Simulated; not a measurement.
Results of a calculation; reference values are marked as such.
Neutral erbium, configuration [Xe] 4f12 6s2. Level of theory: scalar-relativistic Kohn-Sham, r2SCAN, spin-polarised, spherical densities, finite nucleus; open shells are filled with parallel spins first (spin-orbit coupling, left out, can overturn this in heavy ions); meta-GGA in the generalised Kohn-Sham scheme; Fermi nuclear charge, rms radius 5.2516 fm (a radial shooting solver on a logarithmic mesh with Libxc functionals).

Unscreened Slater integrals over Kohn-Sham orbitals (hartree). They are taken over the spin-up orbitals.

| integral | value |
|---|---|
| F0(6s,6s) | 0.22289 |
| F0(6s,4f) | 0.29131 |
| G3(6s,4f) | 0.0086224 |
| F0(6s,5p) | 0.28130 |
| G1(6s,5p) | 0.017717 |
| F0(4f,4f) | 1.1649 |
| F2(4f,4f) | 0.53875 |
| F4(4f,4f) | 0.33537 |
| F6(4f,4f) | 0.24057 |
| F0(4f,5p) | 0.72784 |
| F2(4f,5p) | 0.24605 |
| G2(4f,5p) | 0.13296 |
| G4(4f,5p) | 0.10061 |
| F0(5p,5p) | 0.60728 |
| F2(5p,5p) | 0.32530 |

Derived for the open shells (J is the average intra-shell exchange parameter used in DFT+U). 4f: F4/F2 = 0.623, F6/F2 = 0.447, J = (286 F2 + 195 F4 + 250 F6)/6435 = 0.04345 hartree.

The calculation behind this took 0.8 s (wall time) on one thread (processor not recorded).
